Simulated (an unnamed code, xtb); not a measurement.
**C3H12Si2: 9 structures ranked**

9 gas-phase structures of C3H12Si2, found in a search over its isomers (lower ones may exist). Each was relaxed with GFN2-xTB; where two conformers were screened, the lower at r2SCAN-D4/def2-SVP is listed:

A. `CC(C)([SiH3])[SiH3]`, a singlet
B. `C[SiH2][C@H](C)[SiH3]`, a singlet
C. `CCC[SiH2][SiH3]`, a singlet
D. `CC(C)[SiH2][SiH3]`, a singlet
E. `C[C@H]([SiH3])C[SiH3]`, a singlet
F. `[SiH3]CCC[SiH3]`, a singlet
G. `CCC([SiH3])[SiH3]`, a singlet
H. `C[SiH2]CC[SiH3]`, a singlet
I. `CC[SiH2]C[SiH3]`, a singlet

Question: Estimate their order in r2SCAN-D4/def2-SVP energy at these geometries, lowest first.

Answer: Calculated order at r2SCAN-D4/def2-SVP: I (0.0), B (1.1), H (4.3), C (8.6), D (9.4), G (10.4), A (11.8), F (12.5), E (13.5) kcal/mol. Less than 1 kcal/mol parts C and D; A and F, so the order within those pairs means little.

Energies above the lowest of each column, in kcal/mol; the last columns are at B3LYP/6-31G* geometries and were run for some of them only (a dash: not run or not comparable):

```tsv
structure	GFN2-xTB	HF/STO-3G	r2SCAN-D4/def2-SVP	B3LYP/6-31G*	CCSD(T)/def2-SVP + ΔMP2/def2-TZVPP
I	4.9	0.0	0.0	0.0	0.0
B	5.7	1.9	1.1	1.6	0.9
H	6.1	1.5	4.3	3.6	–
C	5.4	5.0	8.6	5.7	–
D	5.3	7.0	9.4	–	–
G	0.6	12.2	10.4	–	–
A	1.2	14.6	11.8	–	–
F	0.0	10.4	12.5	–	–
E	0.3	12.5	13.5	–	–
```

CCSD(T)/def2-SVP + ΔMP2/def2-TZVPP puts I lowest of those it was run on, with B within 1 kcal/mol; GFN2-xTB picks F. Flexible structures stand in one conformer each, not always the lowest. Frequencies (B3LYP/6-31G*) were run for B, I alone. ΔMP2 is the change of the MP2 energy from the smaller to the larger basis.

Over these structures GFN2-xTB departs from r2SCAN-D4/def2-SVP by 6.1 kcal/mol on average once a common shift is removed. The r2SCAN-D4/def2-SVP energy: about 1.4 s on a shared host (unnamed code, xtb 6.7.1 (Pople sets with spherical d functions)).

Hardware for the timed runs behind this: 2 threads of AMD EPYC 9R45 (Zen 5). The machines were shared, and the unnamed code was a development build.
